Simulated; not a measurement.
The gradient vanishes at this geometry of H6O3Si3.

```xyz
12

O     -0.4213    -0.7042    -2.4544
Si     0.0903    -0.2998    -1.0628
O     -0.8493     0.0470     0.2398
Si     2.3366    -0.0001    -0.3932
Si    -2.5040     0.0736     0.5573
O      2.4763    -0.0181     1.2640
H      2.7960     1.2862    -1.0092
H      3.1598    -1.1280    -0.9079
H     -3.0767    -1.2889     0.3634
H     -2.6407     0.4945     1.9812
H     -3.1746     1.0585    -0.3386
H      1.8076     0.4792     1.7603
```
Charge 0, spin multiplicity 1.

Problem. A frequency calculation with PBE/def2-TZVP, restricted follows. What does it show?

Solution. Minimum. Modes (cm⁻¹): 40, 45, 49, 76, 84, 181, 219, 245, 282, 434, 485, 609, 687, 692, 703, 781, 828, 896, 910, 917, 922, 930, 1002, 1198, 2142, 2183, 2194, 2197, 2204, 3759. Another start of this set ends 26.4 kcal/mol lower at this level (O[SiH2][SiH]1O[SiH2]O1; C1).
